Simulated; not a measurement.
Values are calculated unless marked as measured or tabulated.
Task: Ra V, configuration [Hg] 6p4. Code: a radial shooting solver on a logarithmic mesh with Libxc functionals. Model: scalar-relativistic Kohn-Sham, PBEsol, spin-polarised, spherical densities, point nucleus; open shells are filled with parallel spins first (spin-orbit coupling, left out, can overturn this in heavy ions). Some entries of the table are withheld. Estimate them.

orbital  occ.  eigenvalue (eV)  r(max) (bohr)  <1/r> (bohr^-1)
1s up       1        -104248.0       0.008774            113.8
1s down     1        -104247.9       0.008774            113.8
2s up       1        -19189.53        0.05163            26.77
2s down     1        -19189.49        0.05163            26.77
2p up       3        -16168.73        0.04364            22.83
2p down     3        -16168.67        0.04364            22.83
3s up       1        -4788.298         0.1459            9.892
3s down     1        -4788.252         0.1459            9.892
3p up       3        -3940.142         0.1476            8.771
3p down     3        -3940.091         0.1476            8.771
3d up       5        -3155.394         0.1204            8.180
3d down     5        -3155.346         0.1204            8.180
4s up       1        -1202.856         0.3258            4.297
4s down     1        -1202.783         0.3258            4.297
4p up       3        -925.4549         0.3464            3.815
4p down     3        -925.3769         0.3464            3.815
4d up       5        -629.8550         0.3503            3.443
4d down     5        -629.7688         0.3503            3.443
4f up       7        -310.2858         0.3078            3.087
4f down     7        -310.1936         0.3078            3.087
5s up       1        -279.9563         0.6881            1.895
5s down     1        -279.7624         0.6881            1.895
5p up       3        -196.9822         0.7648              (1)
5p down     3        -196.7843         0.7649              (2)
5d up       5        -106.4174         0.8804            1.326
5d down     5        -106.0631         0.8800            1.330
6s up       1         -70.8635          1.501           0.8035
6s down     1         -69.3357          1.492           0.8099
6p up       3         -50.7725            (3)           0.6639
6p down     1         -49.0206            (4)           0.6645

Result: 
(1) 5p up <1/r> (bohr^-1): 1.636
(2) 5p down <1/r> (bohr^-1): 1.637
(3) 6p up r(max) (bohr): 1.773
(4) 6p down r(max) (bohr): 1.766

The calculation behind this took 0.52 s on one thread (processor not recorded).
